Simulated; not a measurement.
Calculated with an electronic-structure code (gas phase, PBE0-D4/def2-TZVP geometries, no zero-point term in ΔE). CBS: MP2 limit from def2 TZ/QZ plus the TZ coupled-cluster correction, frozen cores. Functionals use def2-TZVPP. def2 core potentials past Kr. For In outer-core shells are correlated without core-valence functions, which leaves a few kJ/mol of doubt a bond. One conformer a species, not always the lowest.

Reaction (ligand exchange at the Si–C bond): `BOC(=C)[SiH3]` + `[OH][In]([F])[SH]` → `[F][In]([SH])[O][SiH3]` + `BOC=C`

CCSD(T)/CBS gives -25.9 kcal/mol.

**Question.** Another level gave -27.4 kcal/mol. Which?
A. PBE/def2-TZVPP
B. CCSD(T)/def2-TZVPP
C. CCSD/def2-TZVPP
D. PBE0-D4/def2-TZVPP

**Answer.** C. CCSD/def2-TZVPP -27.4, PBE -21.9, CCSD(T)/def2-TZVPP -26.1, PBE0-D4 -23.3 kcal/mol.

Largest T1 diagnostic among the species: 0.016.

In def2-TZVPP, CCSD(T) changes the Hartree–Fock value by +7.7 kcal/mol (the triples alone add +1.2 kcal/mol) and MP2 changes it by +7.4 kcal/mol. From PBE to PBE0 (25 % exact exchange), in def2-TZVPP and without D4, ΔE moves by −2.2 kcal/mol.

CCSD(T)/CBS has its own doubt, a few kJ/mol and more with outer-core shells, so smaller differences from it don't rank the levels.

Wall times of runs on species here (6 to 12 atoms): PBE0-D4/def2-TZVPP single point (4 runs), 0.9 to 6.5 s each on 2 to 4 threads; PBE0-D4/def2-TZVP vibrational analysis (2 runs), 33 s to 4.4 min each on 4 threads. They ran on various AMD EPYC and Arm Neoverse processors (where recorded). Some hosts were shared with other jobs. The program was a development build.
